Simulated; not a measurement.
Values are calculated unless marked as measured or tabulated.
Valence configurations of Db (all share [Rn]). Code: a radial shooting solver on a logarithmic mesh with Libxc functionals. Model: scalar-relativistic Kohn-Sham, PBE, spin-unpolarised, spherical densities, point nucleus. Energies are relative to 5f14 6d3 7s2; eigenvalues in eV.

valence,E (eV),e(5f),e(6d),e(7p),e(7s)
5f14 6d3 7s2,0.000,-23.425,-2.905,-,-6.417
5f14 6d2.5 7s2 7p0.5,1.002,-24.952,-3.973,-1.667,-7.254
5f14 6d2 7s2 7p1,2.316,-26.535,-5.050,-2.104,-8.064
5f14 6d3 7s1.5 7p0.5,2.666,-24.397,-3.694,-1.628,-7.081
5f14 6d4 7s1,3.588,-22.546,-2.500,-,-6.171
5f14 6d3.5 7s1 7p0.5,4.380,-23.891,-3.445,-1.599,-6.927
5f14 6d3 7s1 7p1,5.446,-25.320,-4.425,-2.009,-7.679
5f13 6d4 7s2,22.782,-28.659,-3.757,-,-6.729
5f13 6d2.5 7s2 7p1.5,28.236,-33.690,-7.299,-2.583,-9.324
5f12 6d3 7s2 7p2,60.012,-41.016,-9.649,-3.052,-10.551

NIST lists [Rn] 5f14 6d3 7s2 as the ground configuration; this level of theory agrees among the configurations tried. The energies are those of spherical spin-averaged densities, not of single terms.

Run times: 10 timed runs behind this took 0.29 to 0.32 s of wall time each (median 0.3 s), on one thread of Arm Neoverse N1. The hosts were shared with other jobs, which can slow a run.
